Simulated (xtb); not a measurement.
xtb input (GFN-FF) for BH, set up as a triplet (its ground state is the singlet). GFN-FF is a force field with no treatment of spin, so the bond length and energy below are not specific to the triplet:

```bash
xtb mol.xyz --gfnff --opt tight --chrg 0 --uhf 2
```
mol.xyz:
```
2

B     -0.00000000    -0.00000000    -0.19866434
H      0.00000000     0.00000000     0.99332168
```

Output:

```
-----------------------------------------------------------
     |                   =====================                   |
     |                           x T B                           |
     |                   =====================                   |
     |                         S. Grimme                         |
     |          Mulliken Center for Theoretical Chemistry        |
     |                    University of Bonn                     |
      -----------------------------------------------------------

   xtb is free software: you can redistribute it and/or modify it under
   the terms of the GNU Lesser General Public License as published by
   the Free Software Foundation, either version 3 of the License, or
   (at your option) any later version.

   xtb is distributed in the hope that it will be useful,
   but WITHOUT ANY WARRANTY; without even the implied warranty of
   MERCHANTABILITY or FITNESS FOR A PARTICULAR PURPOSE.  See the
   GNU Lesser General Public License for more details.

   Cite this work as:
   * C. Bannwarth, E. Caldeweyher, S. Ehlert, A. Hansen, P. Pracht,
     J. Seibert, S. Spicher, S. Grimme, WIREs Comput. Mol. Sci., 2020, 11,
     e01493. DOI: 10.1002/wcms.1493

   for GFN2-xTB:
   * C. Bannwarth, S. Ehlert and S. Grimme., J. Chem. Theory Comput., 2019,
     15, 1652-1671. DOI: 10.1021/acs.jctc.8b01176
   for GFN1-xTB:
   * S. Grimme, C. Bannwarth, P. Shushkov, J. Chem. Theory Comput., 2017,
     13, 1989-2009. DOI: 10.1021/acs.jctc.7b00118
   for GFN0-xTB:
   * P. Pracht, E. Caldeweyher, S. Ehlert, S. Grimme, ChemRxiv, 2019, preprint.
     DOI: 10.26434/chemrxiv.8326202.v1
   for GFN-FF:
   * S. Spicher and S. Grimme, Angew. Chem. Int. Ed., 2020, 59, 15665-15673.
     DOI: 10.1002/anie.202004239

   for ALPB and GBSA implicit solvation:
   * S. Ehlert, M. Stahn, S. Spicher, S. Grimme, J. Chem. Theory Comput.,
     2021, 17, 4250-4261. DOI: 10.1021/acs.jctc.1c00471

   for ddCOSMO and CPCM-X implicit solvation:
   * M. Stahn, S. Ehlert, S. Grimme, J. Phys. Chem. A,
     2023, XX, XXXX-XXXX. DOI: 10.1021/acs.jpca.3c04382

   for DFT-D4:
   * E. Caldeweyher, C. Bannwarth and S. Grimme, J. Chem. Phys., 2017,
     147, 034112. DOI: 10.1063/1.4993215
   * E. Caldeweyher, S. Ehlert, A. Hansen, H. Neugebauer, S. Spicher,
     C. Bannwarth and S. Grimme, J. Chem. Phys., 2019, 150, 154122.
     DOI: 10.1063/1.5090222
   * E. Caldeweyher, J.-M. Mewes, S. Ehlert and S. Grimme, Phys. Chem. Chem. Phys.
     2020, 22, 8499-8512. DOI: 10.1039/D0CP00502A

   for sTDA-xTB:
   * S. Grimme and C. Bannwarth, J. Chem. Phys., 2016, 145, 054103.
     DOI: 10.1063/1.4959605

   in the mass-spec context:
   * V. Asgeirsson, C. Bauer and S. Grimme, Chem. Sci., 2017, 8, 4879.
[...]

........................................................................
.............................. CYCLE    4 ..............................
........................................................................
     iter. time                 ...        0 min,  0.000 sec
 * total energy  :    -0.1031212 Eh     change       -0.9719686E-06 Eh
   gradient norm :     0.0006050 Eh/α   predicted    -0.1492167E-05 (  53.52%)
   displ. norm   :     0.0014993 α      lambda       -0.6088467E-06
   maximum displ.:     0.0014993 α      in ANC's #1, #1, #1, ...

   *** GEOMETRY OPTIMIZATION CONVERGED AFTER 4 ITERATIONS ***

------------------------------------------------------------------------
 total energy gain   :        -0.0009630 Eh       -0.6043 kcal/mol
 total RMSD          :         0.0492851 a0        0.0261 Å
 total power (kW/mol):        -0.6320834 (step)-6672.8424 (real)
------------------------------------------------------------------------

 ANCopt (total)                0 d,  0 h,  0 min,  0.000 sec
 optimizer setup                ...        0 min,  0.000 sec ( 12.841%)
 model hessian                  ...        0 min,  0.000 sec (  2.807%)
 ANC generation                 ...        0 min,  0.000 sec ( 16.500%)
 coordinate transformation      ...        0 min,  0.000 sec (  2.804%)
 single point calculation       ...        0 min,  0.000 sec ( 12.553%)
 optimization log               ...        0 min,  0.000 sec ( 11.287%)
 hessian update                 ...        0 min,  0.000 sec (  1.227%)
 rational function              ...        0 min,  0.000 sec ( 15.910%)

================
 final structure:
================
2
 xtb: 6.7.1 (edcfbbe)
B            0.00000000000000        0.00000000000000       -0.17258376273212
H            0.00000000000000        0.00000000000000        0.96724110273212
Note: The following floating-point exceptions are signalling: IEEE_DIVIDE_BY_ZERO IEEE_UNDERFLOW_FLAG IEEE_DENORMAL
normal termination of xtb

 Bond Distances (Angstroems)
 ---------------------------
B1-H2=1.1398         H2-B1=1.1398
 B  H  Rav=1.1398 sigma=0.0000  Rmin=1.1398  Rmax=1.1398     1

 selected bond angles (degree)
 --------------------

 selected dihedral angles (degree)
 ---------------------------------

           -------------------------------------------------
          |                Final Singlepoint                |
           -------------------------------------------------
         :::::::::::::::::::::::::::::::::::::::::::::::::::::
         ::                     SUMMARY                     ::
         :::::::::::::::::::::::::::::::::::::::::::::::::::::
         :: total energy              -0.103121224882 Eh    ::
         :: gradient norm              0.000605002540 Eh/a0 ::
         ::.................................................::
         :: bond energy               -0.106953616851 Eh    ::
         :: angle energy               0.000000000000 Eh    ::
         :: torsion energy             0.000000000000 Eh    ::
         :: repulsion energy           0.003995107433 Eh    ::
         :: electrostat energy        -0.000015989996 Eh    ::
         :: dispersion energy         -0.000146725467 Eh    ::
         :: HB energy                  0.000000000000 Eh    ::
         :: XB energy                  0.000000000000 Eh    ::
         :: bonded atm energy          0.000000000000 Eh    ::
         :: external energy            0.000000000000 Eh    ::
         :: add. restraining           0.000000000000 Eh    ::
         :: total charge               0.000000000000 e     ::
         :::::::::::::::::::::::::::::::::::::::::::::::::::::

           -------------------------------------------------
          |                Property Printout                |
           -------------------------------------------------

molecular dipole:
                 x           y           z       tot (Debye)
 q only:       -0.000      -0.000       0.016       0.040
           -------------------------------------------------
          |                Geometry Summary                 |
           -------------------------------------------------

      molecular mass/u    :       11.8189688
   center of mass at/Å    :        0.0000000       0.0000000      -0.0753777
  moments of inertia/u·Å² :        0.0000000E+00   0.1197840E+01   0.1197840E+01
rotational constants/cm⁻¹ :             Infinity   0.1407336E+02   0.1407336E+02

 * 1 selected distances

     #   Z          #   Z                                           value/Å
     0   0          0   0                                         0.0000000 (max)

 * 0 distinct bonds (by element types)

   Z      Z             #   av. dist./Å        max./Å        min./Å

optimized geometry written to: xtbopt.xyz

           -------------------------------------------------
          | TOTAL ENERGY               -0.103121224882 Eh   |
          | GRADIENT NORM               0.000605002540 Eh/α |
           -------------------------------------------------
########################################################################
[WARNING] Runtime exception occurred
-1- gfnff_setup: Could not read topology file.
########################################################################

------------------------------------------------------------------------
------------------------------------------------------------------------
 total:
 SCF:
 ANC optimizer:
```
